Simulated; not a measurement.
Trend from Ac to Lr: ionisation energy by Delta-SCF between NIST ground configurations, and size. All-electron calculation, Dirac Kohn-Sham, PBE, spin-unpolarised, spherical densities, finite nucleus; open shells fill j = l - 1/2 first; Fermi nuclear charge, rms radius of each element as measured or else 0.836 A^(1/3) + 0.57 fm. Program: a radial shooting solver on a logarithmic mesh with Libxc functionals.

species      configuration  IE (eV)  NIST (eV)       kind  -e(HOMO) (eV)  outermost  <r> outermost (bohr)
Ac            [Rn] 6d1 7s2    5.339      5.380       exp.  2.410 (6d3/2)      7s1/2                  4.36
Th            [Rn] 6d2 7s2    6.435      6.307       exp.  3.263 (6d3/2)      7s1/2                  4.09
Pa        [Rn] 5f2 6d1 7s2    5.635        5.9  semi-emp.  2.388 (5f5/2)      7s1/2                  4.16
U         [Rn] 5f3 6d1 7s2    5.667      6.194       exp.  2.524 (6d3/2)      7s1/2                  4.09
Np        [Rn] 5f4 6d1 7s2    6.740      6.266       exp.  2.470 (6d3/2)      7s1/2                  4.03
Pu            [Rn] 5f6 7s2    6.301      6.026       exp.  2.088 (5f5/2)      7s1/2                  4.15
Am            [Rn] 5f7 7s2    6.375      5.974       exp.  1.639 (5f7/2)      7s1/2                  4.09
Cm        [Rn] 5f7 6d1 7s2    5.531      5.992       exp.  2.241 (6d3/2)      7s1/2                  3.86
Bk            [Rn] 5f9 7s2    6.520      6.198       exp.  2.628 (5f7/2)      7s1/2                  4.00
Cf           [Rn] 5f10 7s2    6.592      6.282       exp.  3.082 (5f7/2)      7s1/2                  3.95
Es           [Rn] 5f11 7s2    6.665      6.368       exp.  3.508 (5f7/2)      7s1/2                  3.90
Fm           [Rn] 5f12 7s2    6.739        6.5  semi-emp.  3.909 (5f7/2)      7s1/2                  3.86
Md           [Rn] 5f13 7s2    6.815        6.6  semi-emp.  4.094 (7s1/2)      7s1/2                  3.81
No           [Rn] 5f14 7s2    6.892      6.626       exp.  4.137 (7s1/2)      7s1/2                  3.77
Lr       [Rn] 5f14 7s2 7p1    4.714       4.96       exp.  2.391 (7p1/2)      7p1/2                  4.49

Reference values: NIST Atomic Spectra Database (exp. = measured, semi-emp. = semi-empirical, theory = theoretical value adopted there). Spin polarisation and multiplet splitting are left out, so open shells lie too high by an amount that depends on their filling.

Beside tabulated values, note that spin-unpolarised runs miss the spin-polarisation part of the exchange energy of open shells.

Cost: 30 timed runs behind this took 0.18 to 0.22 s of wall time each (median 0.2 s), on one thread (processor not recorded).
